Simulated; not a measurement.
**Loss of CH4: C3H8Sn → C2H4Sn + CH4**

Species: C3H8Sn `C=C[CH2][SnH3]`, singlet; C2H4Sn `C#[C][SnH3]`, singlet; CH4 (methane) `C`, singlet. 

Shapes, held fixed at every level: PBE0-D4/def2-TZVP. Flexible molecules stand in one conformer, not always the lowest. Programs: an electronic-structure code. The zero-point and thermal change to 298 K, harmonic and unscaled (PBE0-D4/def2-TZVP), is -11.5 kJ/mol.

```tsv
level	kind	ΔH(298 K) (kJ/mol)	less CCSD(T)/def2-TZVPP	core time (sum over the molecules)
r2SCAN-D4/def2-TZVPP	meta-GGA	+121.1	+21.4	18 s
PBE0-D4/def2-TZVPP	global hybrid	+133.8	+34.1	12 s
wB97M-V/def2-TZVPP	range-separated hybrid	+109.4	+9.7	41 s
MP2/def2-SVP	perturbation theory	+103.9	+4.2	–
CCSD(T)/def2-SVP	coupled cluster or CI	+107.9	+8.2	23 s
CCSD/def2-TZVPP	coupled cluster or CI	+98.4	-1.3	–
CCSD(T)/def2-TZVPP	coupled cluster or CI	+99.7	0.0	7.5 min
```

The highest level, CCSD(T)/def2-TZVPP, gives ΔH(298 K) = +99.7 kJ/mol; the levels span +98.4 to +133.8. The column of differences is taken from that level and isn't an error. No measured value is set beside it here. For atoms past krypton def2 sets carry core potentials with scalar relativity. Correlated rows may include outer-core shells of Sn, which these sets cover unevenly. Core time is wall time times threads, on shared x86 and Arm servers, and rough.

Timing: 18 timed runs behind this (inputs of 5 to 12 atoms) took 0.2 s to 13 min of wall time each (median 2.4 s), on 2 to 4 threads (processor not recorded), plus one NVIDIA H100 GPU for one of the runs. Some GPUs were shared, so the times are rough. The program was a development build.
